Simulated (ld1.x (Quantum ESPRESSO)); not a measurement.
## LDA (PZ) TM dataset for zinc, fully relativistic all-electron reference.

```
Element                 : zinc
Generator               : ld1.x (Quantum ESPRESSO) 7.5
Type                    : norm-conserving Troullier–Martins (Kleinman–Bylander form)
Functional              : LDA (PZ)
Relativity              : fully relativistic
Frozen core             : [Ar]
Valence charge          : 12
Reference configuration : 3d10 4s1 4p0 (charge +1)
Partial waves           : 4p (bound, empty): rc 2.45 bohr; 3d (bound): rc 1.30 bohr; 4s (bound): rc 1.95 bohr
Local potential         : the s channel
Core correction         : none
```

Open shells are filled in proportion to 2j + 1 (rel_dist='average').

Q: Does the generator finish with these settings?

A: Yes, a potential is produced and its reference levels are reproduced.

Q: Estimate the cutoffs (Ry, on a coarse ladder) from which the occupation-weighted sum of valence levels, in a spherical-Bessel basis at the reference potential, stays within 10 and 1 mRy of its value at 400 Ry.

A: 160 Ry and 300 Ry.

Q: Does the potential have ghost states?

A: No extra level below or beside the all-electron valence levels (p1/2, p3/2, d3/2, d5/2, s, f tested).

Q: Which valence shell sets the plane-wave cutoff?

A: 3d: its level needs 160 Ry to come within 1 mRy, against 30 Ry for 4s.

Its largest configuration-test error is -330 meV (3d9 4s0 4p0). 5 of 7 tests not solved or not reliable. Not counted: 3d8 4s0 4p0 (solver errors, printed error -1.7 eV); 3d9 4s2 4p0 (solver errors, printed error -407 meV).

Run time: the run behind this took 1.8 s of wall time on one thread (processor not recorded).
